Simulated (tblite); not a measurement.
Record of a relaxation.

Species: C₃H₁₁BN₂Si.
Atom-mapped SMILES: `[CH3:1][Si@H:2]([C:3]#[N:4])[CH2:5][BH2-:6][NH3+:7]` (hydrogens: H8, H9, H10 on C1; H11 on Si2; H12, H13 on C5; H14, H15 on B6; H16, H17, H18 on N7)
Bond orders are those of one Lewis drawing.

Computed with GFN2-xTB (tblite), gas phase: L-BFGS steps from a force-field or distance-geometry start until the largest atomic force falls under 0.01 eV/Å. 6 of its 112 geometries are shown.

Step 0: E = -564.5449 eV, largest atomic force 3.655 eV/Å
```
atom  x, y, z in Å  |  force x, y, z in eV/Å
C1     -2.736   -0.148    0.001   -0.679   0.967  -0.951
Si2    -1.009   -0.108    0.691   -0.747  -1.602   0.929
C3     -0.733    1.605    1.238    0.565   2.811   0.927
N4     -0.561    2.711    1.553   -0.164  -1.601  -0.457
C5      0.109   -0.649   -0.649   -0.294  -0.766  -1.178
B6      1.642   -0.718   -0.291    0.718  -2.106  -1.377
N7      2.241    0.534    0.304    2.239   2.229   1.837
H8     -3.185   -1.135    0.082   -0.196   0.379   0.133
H9     -3.354    0.669    0.435    0.082  -0.933  -0.319
H10    -2.619    0.075   -1.085   -0.466  -0.138   0.632
H11    -1.007   -1.019    1.869    0.194   0.368   0.021
H12    -0.202   -1.699   -0.929    0.191   1.022   0.155
H13    -0.030   -0.046   -1.557   -0.184  -0.071   0.119
H14     2.228   -0.914   -1.317    0.370   0.034  -0.209
H15     1.887   -1.628    0.413   -0.039  -0.317   0.646
H16     3.104    0.241    0.863   -1.270   0.517  -1.003
H17     2.574    1.206   -0.423   -0.534  -0.542   0.783
H18     1.643    1.029    0.998    0.213  -0.250  -0.687
```

Step 22: E = -565.2522 eV, largest atomic force 0.234 eV/Å
```
atom  x, y, z in Å  |  force x, y, z in eV/Å
C1     -2.857   -0.131   -0.020   -0.052   0.020  -0.031
Si2    -1.083   -0.203    0.653    0.076   0.113   0.042
C3     -0.683    1.565    1.191    0.006  -0.233  -0.024
N4     -0.357    2.601    1.562    0.080   0.157  -0.009
C5      0.178   -0.672   -0.672   -0.025  -0.025  -0.070
B6      1.763   -0.845   -0.309   -0.006  -0.015   0.014
N7      2.284    0.577    0.324   -0.051   0.131   0.019
H8     -3.366   -1.084    0.073    0.028  -0.101   0.029
H9     -3.462    0.607    0.495   -0.019   0.058   0.071
H10    -2.856    0.128   -1.073   -0.012   0.036  -0.074
H11    -1.008   -0.886    1.954   -0.021  -0.096  -0.007
H12    -0.145   -1.630   -1.085   -0.035  -0.027  -0.032
H13     0.072    0.040   -1.499   -0.014   0.021  -0.010
H14     2.406   -1.016   -1.296    0.078  -0.047   0.016
H15     1.963   -1.666    0.529   -0.035  -0.014   0.035
H16     3.137    0.432    0.851    0.003  -0.003  -0.016
H17     2.453    1.251   -0.416   -0.033  -0.022   0.000
H18     1.553    0.938    0.933    0.031   0.046   0.047
```

Step 44: E = -565.2987 eV, largest atomic force 0.098 eV/Å
```
atom  x, y, z in Å  |  force x, y, z in eV/Å
C1     -2.887   -0.117    0.001    0.006   0.003  -0.008
Si2    -1.084   -0.237    0.599   -0.049  -0.070  -0.049
C3     -0.594    1.490    1.169   -0.010  -0.013   0.005
N4     -0.166    2.514    1.465   -0.003   0.061   0.035
C5      0.190   -0.664   -0.731    0.001  -0.007   0.004
B6      1.741   -0.843   -0.234    0.018   0.035   0.043
N7      2.241    0.623    0.320    0.007  -0.008  -0.013
H8     -3.374   -1.088    0.055    0.024   0.028  -0.006
H9     -3.466    0.576    0.607    0.008  -0.023  -0.009
H10    -2.944    0.218   -1.031   -0.006   0.018   0.016
H11    -1.016   -1.025    1.840   -0.001  -0.001   0.018
H12    -0.112   -1.607   -1.190   -0.026  -0.007  -0.010
H13     0.128    0.079   -1.534    0.010  -0.002  -0.002
H14     2.479   -1.113   -1.129   -0.014  -0.005  -0.002
H15     1.836   -1.586    0.691    0.015  -0.019   0.019
H16     3.152    0.534    0.755    0.023  -0.020  -0.002
H17     2.300    1.274   -0.455   -0.023   0.017  -0.020
H18     1.568    0.980    0.996    0.020   0.013  -0.019
```

Step 67: E = -565.3099 eV, largest atomic force 0.050 eV/Å
```
atom  x, y, z in Å  |  force x, y, z in eV/Å
C1     -2.889   -0.090   -0.017   -0.009   0.006  -0.008
Si2    -1.097   -0.265    0.596    0.011   0.030   0.038
C3     -0.621    1.452    1.220    0.015  -0.020   0.006
N4     -0.232    2.480    1.558    0.012  -0.039  -0.011
C5      0.205   -0.681   -0.709   -0.009  -0.023   0.006
B6      1.744   -0.854   -0.172    0.026   0.010  -0.007
N7      2.263    0.648    0.249    0.000  -0.010  -0.002
H8     -3.361   -1.063   -0.109    0.004  -0.014  -0.008
H9     -3.484    0.499    0.675   -0.016  -0.006   0.018
H10    -2.947    0.393   -0.988    0.028   0.019  -0.025
H11    -1.073   -1.089    1.818    0.008   0.025  -0.031
H12    -0.086   -1.622   -1.179   -0.026  -0.034   0.004
H13     0.167    0.059   -1.516   -0.007   0.011   0.019
H14     2.485   -1.216   -1.034   -0.007   0.014  -0.013
H15     1.822   -1.521    0.811    0.002   0.016   0.014
H16     3.217    0.597    0.590   -0.014  -0.005   0.017
H17     2.225    1.250   -0.566   -0.012   0.007   0.002
H18     1.653    1.030    0.969   -0.007   0.015  -0.019
```

Step 89: E = -565.3255 eV, largest atomic force 0.029 eV/Å
```
atom  x, y, z in Å  |  force x, y, z in eV/Å
C1     -2.853   -0.033   -0.072    0.001   0.008  -0.003
Si2    -1.123   -0.309    0.667    0.008   0.000  -0.017
C3     -0.578    1.360    1.352    0.006  -0.012  -0.013
N4     -0.105    2.348    1.700    0.001   0.024   0.016
C5      0.185   -0.754   -0.622   -0.016  -0.013  -0.016
B6      1.742   -0.838   -0.118   -0.006  -0.003   0.011
N7      2.228    0.711    0.126    0.013  -0.008   0.010
H8     -3.231   -0.961   -0.493   -0.020   0.006   0.000
H9     -3.564    0.305    0.675    0.003  -0.001   0.008
H10    -2.836    0.705   -0.869   -0.002  -0.002   0.007
H11    -1.192   -1.161    1.862   -0.007  -0.015  -0.001
H12    -0.087   -1.728   -1.034   -0.006  -0.025   0.003
H13     0.106   -0.061   -1.467   -0.007   0.003  -0.012
H14     2.463   -1.271   -0.963    0.005   0.005  -0.003
H15     1.862   -1.395    0.928    0.016   0.019   0.002
H16     3.186    0.712    0.460    0.005   0.014   0.005
H17     2.170    1.221   -0.749    0.005  -0.006   0.019
H18     1.619    1.155    0.811    0.002   0.004  -0.015
```

Step 111: E = -565.3283 eV, largest atomic force 0.010 eV/Å
```
atom  x, y, z in Å  |  force x, y, z in eV/Å
C1     -2.855    0.000   -0.073    0.007  -0.003  -0.002
Si2    -1.128   -0.330    0.654    0.003  -0.009   0.001
C3     -0.569    1.321    1.371    0.005  -0.002  -0.005
N4     -0.099    2.304    1.738   -0.005  -0.001   0.002
C5      0.192   -0.793   -0.618   -0.001   0.003  -0.003
B6      1.750   -0.827   -0.103   -0.005  -0.001   0.000
N7      2.220    0.733    0.098   -0.007   0.004   0.002
H8     -3.240   -0.891   -0.559   -0.004   0.002   0.003
H9     -3.564    0.285    0.700    0.005   0.004  -0.002
H10    -2.839    0.796   -0.813    0.007   0.003  -0.001
H11    -1.225   -1.208    1.828    0.000   0.001   0.004
H12    -0.056   -1.791   -0.987   -0.002   0.004   0.001
H13     0.101   -0.138   -1.492   -0.002   0.001  -0.002
H14     2.482   -1.275   -0.931    0.005  -0.002  -0.001
H15     1.876   -1.345    0.962    0.003  -0.002   0.001
H16     3.172    0.752    0.448    0.000   0.004   0.004
H17     2.174    1.221   -0.791   -0.003  -0.006  -0.007
H18     1.598    1.192    0.761   -0.005   0.002   0.004
```

**Question.** Summarise the path.

**Answer.** The energy falls by 0.7834 eV from step 0 to step 111; nine tenths of that is first reached at step 22. It falls at every step. The largest force goes from 3.655 to 0.010 eV/Å. Among the bonds B6–N7 changes most, from 1.510 to 1.642 Å; the atoms move by 0.464 Å rms after alignment.

**Question.** Follow the three bonds and two angles with the largest change from start to end.

**Answer.** 
```tsv
step	E above end (eV)	largest force (eV/Å)	B6–N7 (Å)	Si2–C3 (Å)	C5–B6 (Å)	C5–B6–N7 (°)	C3–Si2–C5 (°)
0	0.7834	3.655	1.510	1.819	1.576	116.1	114.0
5	0.2415	1.138	1.650	1.888	1.611	111.7	111.5
10	0.1448	0.506	1.656	1.883	1.627	109.4	111.0
14	0.1159	0.268	1.662	1.889	1.638	109.4	109.6
19	0.0852	0.194	1.646	1.881	1.637	107.7	107.7
24	0.0688	0.141	1.651	1.888	1.636	107.3	106.7
29	0.0493	0.119	1.646	1.894	1.637	106.6	105.6
34	0.0395	0.141	1.649	1.881	1.640	106.6	105.0
39	0.0327	0.097	1.638	1.892	1.641	107.1	104.1
43	0.0302	0.078	1.643	1.884	1.639	107.0	104.0
48	0.0282	0.050	1.643	1.889	1.640	107.2	104.1
53	0.0257	0.053	1.646	1.884	1.639	107.4	104.1
58	0.0228	0.051	1.642	1.886	1.640	107.1	104.5
63	0.0200	0.037	1.643	1.886	1.640	106.7	104.8
68	0.0181	0.044	1.643	1.887	1.640	106.5	104.9
72	0.0160	0.085	1.644	1.882	1.641	106.6	105.1
77	0.0106	0.155	1.648	1.889	1.638	106.0	105.0
82	0.0053	0.050	1.642	1.886	1.640	106.1	104.9
87	0.0031	0.032	1.641	1.884	1.639	106.2	104.9
92	0.0022	0.029	1.642	1.885	1.639	106.5	104.9
97	0.0016	0.027	1.643	1.885	1.640	106.7	104.8
101	0.0008	0.045	1.641	1.885	1.641	106.8	104.8
106	0.0002	0.020	1.642	1.885	1.640	106.9	105.1
111	0.0000	0.010	1.642	1.885	1.641	106.9	105.3
```

The cost below is that of the whole relaxation. Hardware: one thread, Arm Neoverse N1 (aarch64) (shared host). Cost: 1.4 s.
